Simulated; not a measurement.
The californium ion Cf+, configuration [Hg] 5f10 6p4 7s1 6f2 (not the ground configuration). Calculated with a radial shooting solver on a logarithmic mesh with Libxc functionals: Dirac Kohn-Sham, SOGGA, spin-unpolarised, spherical densities, point nucleus; open shells fill j = l - 1/2 first. Some entries of the table are withheld. Estimate them.

| orbital | occ. | eigenvalue (eV) | <r> (bohr) |
|---|---|---|---|
| 1s1/2 | 2 | -135432.7 | 0.01237 |
| 2s1/2 | 2 | -25934.67 | 0.05107 |
| 2p1/2 | 2 | -25047.03 | 0.04099 |
| 2p3/2 | 4 | -19776.24 | 0.05209 |
| 3s1/2 | 2 | (1) | 0.1335 |
| 3p1/2 | 2 | (2) | 0.1249 |
| 3p3/2 | 4 | (3) | 0.1448 |
| 3d3/2 | 4 | -4439.320 | 0.1244 |
| 3d5/2 | 6 | -4198.782 | 0.1301 |
| 4s1/2 | 2 | (4) | 0.2884 |
| 4p1/2 | 2 | -1596.330 | 0.2858 |
| 4p3/2 | 4 | -1264.180 | 0.3241 |
| 4d3/2 | 4 | (5) | 0.3183 |
| 4d5/2 | 6 | (6) | 0.3294 |
| 4f5/2 | 6 | -542.2984 | 0.3132 |
| 4f7/2 | 8 | -525.9901 | 0.3185 |
| 5s1/2 | 2 | -421.2008 | 0.5896 |
| 5p1/2 | 2 | -346.6898 | 0.6090 |
| 5p3/2 | 4 | -262.2455 | 0.6902 |
| 5d3/2 | 4 | -154.4083 | 0.7589 |
| 5d5/2 | 6 | -141.9080 | 0.7869 |
| 6s1/2 | 2 | -77.1727 | 1.291 |
| 6p1/2 | 2 | -54.8960 | (7) |
| 6p3/2 | 2 | -40.9512 | (8) |
| 5f5/2 | 6 | -25.7756 | 1.122 |
| 5f7/2 | 4 | -24.0802 | 1.154 |
| 6d3/2 | 0 | -16.5287 | 2.296 |
| 7s1/2 | 1 | -16.2949 | 3.069 |
| 6d5/2 | 0 | -15.4260 | 2.401 |
| 7p1/2 | 0 | -11.3661 | 3.639 |
| 7p3/2 | 0 | -9.3968 | 4.188 |
| 6f5/2 | 2 | -3.1568 | 6.311 |
| 6f7/2 | 0 | -3.1305 | 6.369 |

Answer. 
(1) 3s1/2 eigenvalue (eV): -6690.154
(2) 3p1/2 eigenvalue (eV): -6288.867
(3) 3p3/2 eigenvalue (eV): -5054.133
(4) 4s1/2 eigenvalue (eV): -1779.973
(5) 4d3/2 eigenvalue (eV): -978.4357
(6) 4d5/2 eigenvalue (eV): -918.9227
(7) 6p1/2 <r> (bohr): 1.427
(8) 6p3/2 <r> (bohr): 1.660

Cost: the run behind this took 0.29 s (wall time) on one thread (processor not recorded).
